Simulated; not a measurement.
Ca2S⁺. Total charge 1; doublet. Geometry relaxed at PBE-D4/def2-TZVP.

Cartesian coordinates in Å:
```
Ca -0.422 2.171 0.967
Ca 0.143 -2.232 -0.906
S 0.279 0.061 -0.061
```

Another isomer (doublet) lies 0.05 eV lower at PBE0-D4/def2-TZVP.

**Question.** Estimate the harmonic wavenumbers at UKS PBE-D4/def2-TZVP (unscaled). Is this a minimum?

**Answer.** 11i, 11i, 274, 358 cm⁻¹. Yes, no mode is imaginary beyond noise. Zero-point energy 3.8 kJ/mol. Run time 13 s (4 threads of Arm Neoverse V1 on a shared host).
